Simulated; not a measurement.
The numbers below are computed, except where a source is named.
Lr LI, 53 electrons, occupied as [Kr] 4d10 4f7 (the NIST ground configuration).

Code: a radial shooting solver on a logarithmic mesh with Libxc functionals. Model: scalar-relativistic Kohn-Sham, PBE, spin-polarised, spherical densities, point nucleus; open shells are filled with parallel spins first (spin-orbit coupling, left out, can overturn this in heavy ions).

Energy parts (eV):
| part | energy |
|---|---|
| total | -977383.94 |
| kinetic | 1235022.62 |
| electron-nucleus | -2422388.59 |
| Hartree | 223265.32 |
| exchange-correlation | -13283.29 |

Orbitals (lengths in bohr, moments of r in powers of bohr):
| orbital | occ. | eigenvalue (eV) | <r^2> |
|---|---|---|---|
| 1s down | 1 | -156645.6 | 0.0001855 |
| 1s up | 1 | -156645.6 | 0.0001855 |
| 2s up | 1 | -32480.86 | 0.002730 |
| 2s down | 1 | -32480.40 | 0.002730 |
| 2p up | 3 | -26107.70 | 0.002639 |
| 2p down | 3 | -26107.20 | 0.002639 |
| 3s up | 1 | -10133.97 | 0.01747 |
| 3s down | 1 | -10121.46 | 0.01744 |
| 3p up | 3 | -8405.080 | 0.01976 |
| 3p down | 3 | -8390.978 | 0.01972 |
| 3d up | 5 | -7193.922 | 0.01660 |
| 3d down | 5 | -7182.870 | 0.01655 |
| 4s up | 1 | -4224.051 | 0.07419 |
| 4s down | 1 | -4205.720 | 0.07437 |
| 4p up | 3 | -3631.649 | 0.08751 |
| 4p down | 3 | -3615.288 | 0.08778 |
| 4d up | 5 | -3158.567 | 0.09027 |
| 4d down | 5 | -3142.256 | 0.09066 |
| 4f up | 7 | -2726.969 | 0.07719 |
| 4f down | 0 | -2707.068 | 0.07772 |
| 5s up | 0 | -2267.553 | 0.2367 |
| 5s down | 0 | -2259.395 | 0.2378 |
| 5p up | 0 | -2021.352 | 0.2770 |
| 5p down | 0 | -2014.389 | 0.2783 |

The highest occupied level is 4f up at -2727.0 eV. Summed over all electrons, <r^2> = 2.460 bohr^2, which gives a Langevin (diamagnetic) susceptibility term of -1.95 x 10^-6 cm^3/mol.

The run behind this took 0.25 s on one thread (processor not recorded).
